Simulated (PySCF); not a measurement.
**Computed vibrations of Ce(OCH3)3(H2O)**

Ce(OCH3)3(H2O) (singlet in the valence; each metal's 4f electrons, 1 of them, lie in its core potential, out of spins and levels). PySCF 2.14.0, RKS PBE0, Ce lcecp-1-SVP with ECP47, O def2-SVP, C def2-SVP, H def2-SVP; non-relativistic Hamiltonian with scalar-relativistic core potentials where named; density fitting; no spin-orbit coupling. Central differences of gradients.

```xyz
19

Ce   -0.0175    0.0175   -0.0198
O     1.0986    1.5497    1.0550
C     1.8616    2.4020    1.8201
H     2.5316    3.0382    1.2042
H     1.2420    3.0937    2.4293
H     2.5162    1.8593    2.5337
O    -1.5497   -1.0986    1.0550
C    -2.4020   -1.8616    1.8201
H    -3.0382   -2.5316    1.2042
H    -1.8593   -2.5162    2.5337
H    -3.0937   -1.2420    2.4293
O     1.1047   -1.1047   -1.5039
C     1.8690   -1.8690   -2.3549
H     1.6518   -1.6518   -3.4220
H     2.9573   -1.6990   -2.2169
H     1.6990   -2.9573   -2.2169
O    -1.5482    1.5482   -1.4575
H    -1.3525    2.4439   -1.7570
H    -2.4439    1.3525   -1.7570
```

Run from Python with OMP_NUM_THREADS=4. Where DIIS fails, smearing, a level shift and second-order steps follow.
It took 11 min on 4 threads of Arm Neoverse V2, with other jobs on the host.

**Question.** What are the harmonic wavenumbers and infrared intensities?

**Answer.** Modes are labelled in Cs; negative numbers are unstable modes, those under 60 cm⁻¹ near the noise; a finer grid moves soft modes by up to 10 cm⁻¹.
```csv
cm⁻¹,km/mol,symmetry
-56,–,a''
-34,–,a''
-33,–,a'
-26,–,a''
27,22.3,a'
41,4.9,a'
47,1.4,a''
49,0.4,a'
63,0.4,a''
107,0.0,a''
133,6.8,a'
146,10.6,a''
166,5.0,a'
175,16.3,a''
190,74.8,a'
215,222.6,a'
265,31.6,a'
376,1.8,a''
398,15.3,a'
407,204.4,a'
419,242.6,a''
1180,1.0,a''
1181,4.6,a'
1181,5.0,a''
1182,4.2,a'
1182,1.2,a'
1182,0.5,a''
1213,697.8,a''
1216,697.0,a'
1248,64.5,a'
1469,0.6,a''
1469,0.1,a''
1469,0.2,a'
1471,12.2,a''
1471,15.2,a'
1471,0.3,a'
1473,61.8,a'
1473,64.9,a''
1479,11.9,a'
1622,84.0,a'
2951,313.9,a''
2952,311.8,a'
2956,33.3,a'
3016,30.1,a''
3017,123.1,a'
3019,64.9,a'
3021,8.3,a''
3021,143.0,a'
3021,85.2,a''
3863,107.1,a'
3958,148.9,a''
```

**Question.** Is this a minimum?

**Answer.** Probably not: 4 unstable, though so soft as to be near the noise; the lowest moves the atoms so:
```
Ce   0.00  0.00  0.00
O    0.00  0.00  0.00
C    0.00  0.01 -0.01
H    0.00  0.00 -0.01
H    0.00  0.01 -0.01
H    0.00  0.01 -0.01
O    0.00  0.00  0.00
C    0.01  0.00  0.01
H    0.00  0.00  0.01
H    0.01  0.00  0.01
H    0.01  0.00  0.01
O    0.00  0.00  0.00
C    0.00  0.00  0.00
H    0.41  0.41  0.00
H    0.02 -0.42  0.39
H   -0.42  0.02 -0.39
O    0.00  0.00  0.00
H   -0.01  0.01  0.02
H    0.01 -0.01 -0.02
```

An lcecp potential fixes the number of 4f electrons, so in runs with it no electron can move into or out of that shell.
